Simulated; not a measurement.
Results of a calculation; reference values are marked as such.
Problem. Sg2+, configuration [Rn] 5f14 6d3 7d1 (not the ground configuration). Code: a radial shooting solver on a logarithmic mesh with Libxc functionals. Model: scalar-relativistic Kohn-Sham, r2SCAN, spin-polarised, spherical densities, finite nucleus; open shells are filled with parallel spins first (spin-orbit coupling, left out, can overturn this in heavy ions); meta-GGA in the generalised Kohn-Sham scheme; Fermi nuclear charge, rms radius 5.97 fm (estimated from 0.836 A^(1/3) + 0.57 fm). Some entries of the table are withheld. Estimate them.

| orbital | occ. | eigenvalue (hartree) | <1/r> (bohr^-1) |
|---|---|---|---|
| 1s down | 1 | -6096.442 | 163.2 |
| 1s up | 1 | -6096.442 | 163.2 |
| 2s up | 1 | -1210.628 | 38.59 |
| 2s down | 1 | -1210.623 | 38.59 |
| 2p up | 3 | -943.6604 | 29.10 |
| 2p down | 3 | -943.6565 | 29.10 |
| 3s up | 1 | -320.4139 | 13.95 |
| 3s down | 1 | -320.4138 | 13.95 |
| 3p up | 3 | -248.3555 | 11.36 |
| 3p down | 3 | -248.3554 | 11.36 |
| 3d up | 5 | -199.1880 | 10.31 |
| 3d down | 5 | -199.1859 | 10.31 |
| 4s up | 1 | -89.32999 | 6.107 |
| 4s down | 1 | -89.32762 | 6.107 |
| 4p up | 3 | -65.89947 | 5.123 |
| 4p down | 3 | -65.89791 | 5.123 |
| 4d up | 5 | -47.07376 | 4.600 |
| 4d down | 5 | -47.07142 | 4.600 |
| 4f up | 7 | -28.82352 | 4.249 |
| 4f down | 7 | -28.82112 | 4.249 |
| 5s up | 1 | -22.31675 | 2.846 |
| 5s down | 1 | -22.30863 | 2.846 |
| 5p up | 3 | -14.71730 | 2.381 |
| 5p down | 3 | -14.71126 | 2.380 |
| 5d up | 5 | -8.05419 | 2.020 |
| 5d down | 5 | -8.04986 | 2.020 |
| 6s up | 1 | -4.21545 | 1.237 |
| 6s down | 1 | -4.18620 | 1.248 |
| 6p up | 3 | -2.36064 | 0.9493 |
| 6p down | 3 | -2.28764 | 0.9659 |
| 5f up | 7 | -1.93408 | 1.521 |
| 5f down | 7 | -1.91841 | 1.530 |
| 7s up | 0 | (1) | 0.4963 |
| 6d up | 3 | -0.90486 | 0.6400 |
| 7s down | 0 | (2) | 0.4858 |
| 6d down | 0 | -0.78406 | 0.6494 |
| 7p up | 0 | -0.56512 | 0.3568 |
| 7d up | 1 | -0.30886 | 0.2351 |
| 6f up | 0 | -0.23756 | 0.2258 |

Solution. 
(1) 7s up eigenvalue (hartree): -0.91938
(2) 7s down eigenvalue (hartree): -0.79223

Time and hardware: the calculation behind this took 0.34 s (wall time) on one thread (processor not recorded).
